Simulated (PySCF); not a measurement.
Ground-state electric properties of a mixed set of molecules.

All values: wB97X-D/def2-SVPD (PySCF) at PBE0-D3(BJ)/def2-SVP geometries, gas phase, one conformer each. Core orbitals are frozen in the response; Δα² is half the sum of the squared differences of the principal polarisabilities.

(1) Rank by HOMO–LUMO gap, highest first.
A. `O[SiH2]O/C=C/F`
B. `C=C1C[C@@H]1F`
C. `C1=CC[C@H]1F`
D. `CC(C)c1cccs1`
E. `FC1=CCC1`
F. `C(#C)[C@@H](F)C`

(2) Rank by mean static polarisability, highest first.
A. `FC1=CCC1`
B. `CS(=O)(=O)C1=CC=NC=C1`
C. `O[SiH2]O/C=C/F`
D. `C#C[C@H](C)F`

(3) Rank by dipole moment, highest first.
A. `FC1=CCC1`
B. `[CH3:1][CH:2]([CH3:3])[c:4]1[cH:5][cH:6][cH:7][s:8]1` with C1–C2–C4–C5 116°
C. `[CH3:1][S:2](=[O:3])(=[O:4])[c:5]1[cH:6][cH:7][n:8][cH:9][cH:10]1` with C1–S2–C5–C6 92°
D. `C#C[C@H](C)F`

Answers

(1) F (12.02 eV), E (11.39 eV), C (11.23 eV), B (10.97 eV), A (10.29 eV), D (9.75 eV).

(2) B (14.84 Å³), C (8.87 Å³), D (7.17 Å³), A (6.83 Å³).

(3) C (3.87 D), D (1.91 D), A (1.55 D), B (0.78 D).

All values together:

```tsv
SMILES	formula	μ (D)	HOMO (eV)	LUMO (eV)	α (Å³)	Δα (Å³)	electrons	α per electron (Å³)	ΔSCF removal energy (eV)
FC1=CCC1	C4H5F	1.55	-8.98	2.41	6.83	2.14	38	0.180	9.43
CS(=O)(=O)c1ccncc1	C6H7NO2S	3.87	-9.91	-0.24	14.84	6.43	82	0.181	10.03
C=C1C[C@@H]1F	C4H5F	1.77	-9.76	1.21	7.30	3.40	38	0.192	10.14
CC(C)c1cccs1	C7H10S	0.78	-8.35	1.40	14.66	5.50	68	0.216	8.40
O[SiH2]O/C=C/F	C2H5FO2Si	2.01	-8.68	1.62	8.87	3.96	56	0.158	–
C#C[C@H](C)F	C4H5F	1.91	-10.03	1.99	7.17	3.38	38	0.189	10.56
F[C@H]1C=CC1	C4H5F	2.00	-9.63	1.61	6.79	1.92	38	0.179	10.06
```

Conformers: `[CH3:1][S:2](=[O:3])(=[O:4])[c:5]1[cH:6][cH:7][n:8][cH:9][cH:10]1` with C1–S2–C5–C6 92°; `[CH3:1][CH:2]([CH3:3])[c:4]1[cH:5][cH:6][cH:7][s:8]1` with C1–C2–C4–C5 116°; `[OH:1][SiH2:2][O:3]/[CH:4]=[CH:5]/[F:6]` with H–O1–Si2–O3 64°, O1–Si2–O3–C4 65°, Si2–O3–C4–C5 -178°.

A dash marks a removal energy that wasn't run or isn't settled.

Problem. By how much does the ΔSCF value exceed −ε(HOMO) over the species that have both?

Solution. By 0.05 to 0.53 eV, 0.33 eV on average, over 6 species.

Time and hardware: 7 timed runs behind this (TDDFT wB97X-D/def2-SVPD; inputs of 10 to 18 atoms) took 18 s to 8.3 min of wall time each (median 42 s), on one thread of AMD EPYC 7B13 (where recorded). Some hosts were shared with other jobs.
